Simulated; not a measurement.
Reactions of BClGaH$_{3}$S, SMILES `B[S][GaH][Cl]`.

Calculated with an electronic-structure code (gas phase, PBE0-D4/def2-TZVP geometries, no zero-point term in ΔE). CCSD(T)/CBS is the MP2 limit (def2-TZVPP, def2-QZVPP) plus CCSD(T) − MP2 in def2-TZVPP, frozen cores. This one scheme is used for every species. For Ga, Ge outer-core shells are correlated without core-valence functions, which leaves a few kJ/mol of doubt a bond. Scalar relativity is left out up to krypton. One conformer a species, not always the lowest.

Order these by ΔE at CCSD(T)/CBS, lowest first. (An estimate is asked.)
A. `B[S][GaH][Cl]` + `N#[C][GeH3]` → `N#[C][GaH][Cl]` + `B[S][GeH3]`
B. `B[S][GaH][Cl]` + `C#CN` → `BC#CN` + `[SH][GaH][Cl]`
C. `B[S][GaH][Cl]` + `CN1C=NC1` → `BC1=NCN1C` + `[SH][GaH][Cl]`
D. `B[S][GaH][Cl]` + `FC(F)[SiH3]` → `[F][GaH][Cl]` + `BSC(F)[SiH3]`
E. `B[S][GaH][Cl]` + `[SiH3][SiH2][SiH2][GeH3]` → `[Cl][GaH][GeH3]` + `BS[SiH2][SiH2][SiH3]`
F. `B[S][GaH][Cl]` + `C=C(N)[SiH3]` → `B[S][GaH][SiH3]` + `C=C(N)Cl`

D (-26.5 kJ/mol), B (+3.5 kJ/mol), E (+14.7 kJ/mol), A (+28.8 kJ/mol), C (+68.0 kJ/mol), F (+150.8 kJ/mol).

Largest T1 diagnostic: 0.015, for `BC#CN`.

Wall times of runs on species here: PBE0-D4/def2-TZVP vibrational analysis (17 runs), 15 s to 5.1 min each. They ran on 2 to 8 threads of various AMD EPYC and Arm Neoverse processors (where recorded), plus one NVIDIA H100 GPU for one of the runs. Some shared hosts and GPUs; development build.
